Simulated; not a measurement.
`C[CH]([AlH2])CN` + `O=CO` → `C[CH]([AlH2])OC=O` + CH₃NH₂  (substitution at a C–C bond)

Program: an electronic-structure code. Geometries: PBE0-D4/def2-TZVP. ΔE: electronic, gas phase. CCSD(T)/CBS adds triple-zeta CCSD(T) − MP2 to the extrapolated MP2 energy (def2 sets, frozen cores). This one scheme is used for every species. Functionals use def2-TZVPP. B3LYP here is the variant with VWN-RPA as its local correlation; programs differ in this. Each species was taken in one conformer, which may not be the lowest. Close contacts that the SMILES don't draw, and that count in the energies: O···Al 2.06 Å in `C[CH]([AlH2])OC=O`.

`C[CH]([AlH2])CN`:

Z-matrix (Å, degrees):
```
C
C 1 1.530
H 1 1.096 2 111.2
H 1 1.093 2 112.0 3 119.7
H 1 1.095 2 112.3 3 -120.4
Al 2 1.966 1 113.4 3 -72.5
C 2 1.523 1 112.7 3 57.2
H 2 1.105 1 107.5 3 174.0
H 6 1.593 2 120.5 1 152.7
H 6 1.592 2 119.9 1 -29.7
N 7 1.458 2 111.9 1 63.5
H 7 1.105 2 108.8 1 -62.0
H 7 1.095 2 109.7 1 -177.6
H 11 1.013 7 110.6 2 175.6
H 11 1.012 7 110.5 2 -66.5
```

`O=CO`:

Cartesian coordinates in Å:
```
O -0.603 0.817 0.867
C 0.207 0.112 0.345
O 0.039 -0.519 -0.820
H 1.202 -0.116 0.751
H -0.846 -0.294 -1.144
```

`C[CH]([AlH2])OC=O`:

Cartesian coordinates in Å:
```
C 0.580 1.539 -0.533
C 0.607 0.069 -0.235
Al 0.795 -0.760 1.531
O -0.769 -0.378 0.239
C -1.605 -1.010 -0.613
O -1.417 -1.144 -1.778
H 1.591 1.850 -0.811
H 0.283 2.128 0.337
H -0.084 1.783 -1.368
H 0.832 -0.529 -1.117
H 1.003 -2.329 1.585
H 0.667 0.150 2.821
H -2.484 -1.370 -0.060
```

CH₃NH₂:

```xyz
7

C    -0.232   -0.074    0.513
N     0.171    0.380   -0.807
H     0.252   -0.997    0.863
H    -1.312   -0.239    0.525
H    -0.022    0.710    1.245
H    -0.025   -0.328   -1.503
H     1.168    0.549   -0.837
```

```csv
level,ΔE (kJ/mol),difference from CCSD(T)/CBS
PBE-D4,34.1,-1.4
PBE0-D4,38.9,3.4
B3LYP-D4,28.5,-7.0
ωB97M-V,34.2,-1.3
B2PLYP,29.9,-5.6
PBE,33.0,-2.5
PBE0,38.0,2.5
B3LYP,26.7,-8.8
HF/def2-TZVPP,29.7,-5.8
SCS-MP2/def2-TZVPP,35.2,-0.3
CCSD/def2-TZVPP,35.9,0.4
CCSD(T)/def2-TZVPP,34.5,-1.0
HF/def2-QZVPP,28.8,-6.7
MP2/def2-QZVPP,40.6,5.1
SCS-MP2/def2-QZVPP,35.6,0.1
MP2/CBS(def2),41.3,5.8
CCSD(T)/CBS,35.5,0
```

Largest T1 diagnostic among the species: 0.016.

In def2-TZVPP, CCSD(T) changes the Hartree–Fock value by +4.8 kJ/mol (the triples alone add −1.3 kJ/mol) and MP2 changes it by +10.7 kJ/mol. From PBE to PBE0 (25 % exact exchange), in def2-TZVPP and without D4, ΔE moves by +5.0 kJ/mol.

CCSD(T)/CBS has its own doubt, a few kJ/mol and more with outer-core shells, so smaller differences from it don't rank the levels.

Wall times of runs on species here (5 to 15 atoms): PBE-D4/def2-TZVPP single point (4 runs), 1.1 to 3.6 s each on 2 to 4 threads; B97M-V/def2-TZVPP single point (2 runs), 3.6 to 3.7 s each on 2 threads; wB97M-V/def2-TZVPP single point (4 runs), 4.1 to 15 s each on 2 to 4 threads; MP2/def2-QZVPP single point (3 runs), 4.9 to 37 s each on 2 to 4 threads; PBE0-D4/def2-TZVP vibrational analysis (2 runs), 25 to 51 s each on 2 threads; CCSD(T)/def2-QZVPP single point, 8 min on 2 threads. They ran on various AMD EPYC, Arm Neoverse and Intel Xeon processors (where recorded). Some hosts were shared with other jobs. The program was a development build.
